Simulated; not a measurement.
A set of 12 reactions (redistribution), with CCSD(T)/CBS values in kJ/mol:

```csv
reaction,ΔE
`O=C([SiH3])[SiH](O)Cl` + `[F][GeH2][O][GeH3]` → `O[SiH](Cl)[O][GeH3]` + `O=[C]([SiH3])[GeH2][F]`,-74.1
`[CH3][Sn]([F])([F])[SH]` + `[CH3][In]([SH])[Cl]` → `[CH3][Sn]([F])([F])[Cl]` + `[CH3][In]([SH])[SH]`,8.3
`NB(S)S` + `[O]=[V]([OH])([OH])[Cl]` → `SB(S)Cl` + `[NH2][V](=[O])([OH])[OH]`,104.4
`B[Se][AlH][CH3]` + `C[SiH2]Br` → `B[Se]C` + `[CH3][AlH][SiH2]Br`,168.9
`F[Si@H]1N[C@@H]1[SiH3]` + `CO[CH2][AlH2]` → `[SiH3]C1N[SiH2]1` + `CO[CH2][AlH][F]`,-52.6
`C[Si](O)(F)Cl` + `B[SiH](C)N=C` → `C=N[Si](O)(F)Cl` + `B[SiH](C)C`,7.7
`C=NB(F)[SiH3]` + `CN[SiH2]F` → `F[SiH2]N[SiH3]` + `C=NB(C)F`,-157.4
`N[CH2][Ga]([NH2])[OH]` + `CB[SiH](C)F` → `C[BH][Ga]([NH2])[OH]` + `C[SiH](F)CN`,-34.9
`FB(Cl)O[SiH3]` + `C[SiH2]C#N` → `C[SiH2]B(F)Cl` + `N#CO[SiH3]`,282.6
`OC[SiH2]O[SiH3]` + `C[S][Sn][NH2]` → `N[SiH2]CO` + `C[S][Sn][O][SiH3]`,12.7
`O=[CH][GeH3]` + `N[SiH]([SiH3])S` → `O=[CH][GeH2][SiH3]` + `N[SiH2]S`,-22.5
`F[SiH2][AlH][Cl]` + `[SiH3]N[CH2][GeH3]` → `F[SiH2][AlH][NH][SiH3]` + `Cl[CH2][GeH3]`,40.7
```

Gas-phase electronic energies from the program, PBE0-D4/def2-TZVP geometries. CCSD(T)/CBS adds triple-zeta CCSD(T) − MP2 to the extrapolated MP2 energy (def2 sets, frozen cores). This one scheme is used for every species. DFT in def2-TZVPP. B3LYP here is the variant with VWN-RPA as its local correlation; programs differ in this. Elements past krypton have def2 core potentials. For Br, Ga, Ge, In, Se, Sn, V outer-core shells are correlated without core-valence functions, which leaves a few kJ/mol of doubt a bond. Scalar relativity is left out up to krypton. Each species was taken in one conformer, which may not be the lowest. Close contacts that the SMILES don't draw, and that count in the energies: H···Al 1.94 Å in `B[Se][AlH][CH3]`; Br···Al 2.67 Å in `[CH3][AlH][SiH2]Br`.

(1) Give the mean, mean absolute and largest difference (level minus CCSD(T)/CBS, kJ/mol) for: r2SCAN-D4, PBE0-D4, B3LYP-D4, ωB97M-V, B2PLYP, PBE, B3LYP, HF/def2-TZVPP, SCS-MP2/def2-TZVPP, CCSD/def2-TZVPP, CCSD(T)/def2-TZVPP, HF/def2-QZVPP, SCS-MP2/def2-QZVPP, HF/CBS(def2). (Estimate.)

The largest T1 diagnostic in the set is 0.033, for `[NH2][V](=[O])([OH])[OH]` (customary mark 0.02).

CCSD(T)/CBS is a level of theory with its own doubt, and the functionals carry their triple-zeta basis error, so these figures describe this set and don't rank the functionals.

## Answers

(1) The calculation gave: 
```csv
level,mean,mean absolute,largest
r2SCAN-D4,-0.6,4.0,-15.7
PBE0-D4,-0.7,6.3,-25.2
B3LYP-D4,-0.7,4.8,-14.8
ωB97M-V,-0.2,1.9,-4.1
B2PLYP,0.5,3.0,11.4
PBE,-2.6,10.1,-37.8
B3LYP,-0.5,5.5,-14.6
HF/def2-TZVPP,3.8,8.1,16.5
SCS-MP2/def2-TZVPP,1.6,3.1,13.7
CCSD/def2-TZVPP,0.3,1.9,-7.2
CCSD(T)/def2-TZVPP,-0.1,1.6,-7.9
HF/def2-QZVPP,3.9,8.1,17.5
SCS-MP2/def2-QZVPP,1.7,3.3,13.0
HF/CBS(def2),3.9,8.1,17.7
```

Wall-clock times of runs on species here (6 to 13 atoms): PBE0-D4/def2-TZVPP single point (48 runs), 1.2 to 8 s each on 2 to 4 threads, plus one NVIDIA H100 GPU for one of the runs; B97M-V/def2-TZVPP single point (32 runs), 3.5 to 15 s each on 2 to 4 threads, plus one NVIDIA H100 GPU for one of the runs; MP2/def2-QZVPP single point (44 runs), 2.4 to 44 s each on 2 to 4 threads, plus one NVIDIA H100 GPU for 3 of the runs; PBE0-D4/def2-TZVP vibrational analysis (30 runs), 42 s to 3.9 min each on 2 to 4 threads, plus one NVIDIA H100 GPU for 2 of the runs. They ran on various AMD EPYC, Arm Neoverse and Intel Xeon processors (where recorded). Some hosts and some GPUs were shared, so the times are rough. The program was a development build.
